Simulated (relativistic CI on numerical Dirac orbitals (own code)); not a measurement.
Slater and spin-orbit integrals, Og18+

Method of calculation: Dirac-Coulomb-Breit CI, separate exchange-only KLI orbitals for each configuration, QED by a radiative potential, unscaled Slater integrals (own radial code, finite nucleus).

Slater integrals F^k, G^k are unscaled and averaged over j, outside the closed core [Xe] 4f14 5d10; ζ comes from projecting the Hamiltonian with its Breit term on Σ l·s of the shell.

- 5f14 6s2 6p5 6d: ζ(6p) = 475930, F^2(6p,6d) = 101420, G^1(6p,6d) = 112640, G^3(6p,6d) = 73446, ζ(6d) = 33475 cm⁻¹; <r>(6p) = 0.916, <r^2>(6p) = 0.9365, <r>(6d) = 1.085, <r^2>(6d) = 1.309 (bohr units).
- 5f14 6s2 6p5 6f: ζ(6p) = 479150, F^2(6p,6f) = 78408, G^2(6p,6f) = 51709, G^4(6p,6f) = 37054, ζ(6f) = 4687.2 cm⁻¹; <r>(6p) = 0.9148, <r^2>(6p) = 0.9345, <r>(6f) = 1.305, <r^2>(6f) = 1.902 (bohr units).
- 5f14 6s 6p6 6d: G^2(6s,6d) = 62067, ζ(6d) = 33067 cm⁻¹; <r>(6s) = 0.7811, <r^2>(6s) = 0.677, <r>(6d) = 1.084, <r^2>(6d) = 1.305 (bohr units).

Averages of the first 10 configurations, taken without configuration mixing, which lowers the lowest level and can move excited configurations by several eV; other configurations of the list can lie among them:

```tsv
Configuration	Parity	States	Average energy above the lowest level (eV)
5f14 6s2 6p6	even	1	0.0
5f14 6s2 6p5 6d	odd	60	104.8
5f14 6s2 6p5 6f	even	84	190.2
5f14 6s 6p6 6d	even	20	219.4
5f13 6s2 6p6 5g	odd	252	223.1
5f14 6s2 6p5 7s	odd	12	145.0
5f13 6s2 6p6 6d	odd	140	155.2
5f14 6s2 6p5 6g	odd	108	263.3
5f14 6s2 6p5 5g	odd	108	174.0
5f14 6s 6p6 6f	odd	28	305.5
```

Run time: the calculation behind this took 2.2 s on one thread of Arm Neoverse N1. The host was shared with other jobs, which can slow a run.
